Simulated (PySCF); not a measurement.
## Substituent effects on chemical shifts

Parent skeleton `[CH2:1]1[CH2:2][GeH2:3][CH2:4]1`; one hydrogen on atom 1 is replaced by X. Hydrogens on one atom are averaged.

PySCF 2.14.0 with density-fitted response routines calculation with PBE0-D3(BJ)/def2-SVP geometry and PBE0/pcSseg-1 with gauge-including orbitals; no solvent, non-relativistic Hamiltonian, rapidly exchanging positions averaged, one conformer.

Shifts are taken against calculated references (same method and geometry level): ¹³C (184.41 ppm) and ¹H (31.27 ppm) vs TMS; GeMe4 for ⁷³Ge (1330.28 ppm).

Parent (X = H): C1 27.0, C2/C4 17.7, Ge3 -104.6, H(C1) 2.26, H(C2)/H(C4) 1.56, H(Ge3) 4.85 ppm. Effects are Δδ = δ(X) − δ(H), positive for deshielding.

Four derivatives gave (Δδ, ppm):
```
compound     C1  C2/C4     Ge3  H(C1)  H(C2)/H(C4)  H(Ge3)
       1  +19.6   +2.5   -43.2  +0.03        -0.30   -0.27
       2  +16.6   +8.2   -33.6  +1.77        +0.28   -0.10
       3  +13.7   +2.2   -33.2  +0.32        -0.28   -0.18
       4  +47.2   +9.9  -104.0  +1.83        +0.21   -0.66
```

**Question.** Their substituents are CH2NH2, OGeH3, SCF3, cBu. Which is which?

**Answer.** 1: X = cBu (C1CC(C2[CH2][GeH2][CH2]2)C1); 2: X = SCF3 (FC(F)(F)SC1[CH2][GeH2][CH2]1); 3: X = CH2NH2 (NCC1[CH2][GeH2][CH2]1); 4: X = OGeH3 ([GeH3][O]C1[CH2][GeH2][CH2]1).

Time and hardware: 5 timed runs behind this (PBE0/pcSseg-1 NMR shielding; inputs of 12 to 22 atoms) took 14 s to 2.1 min of wall time each (median 83 s), on one thread of Arm Neoverse V2 or Intel Xeon at 2.5 GHz. The hosts were shared with other jobs.
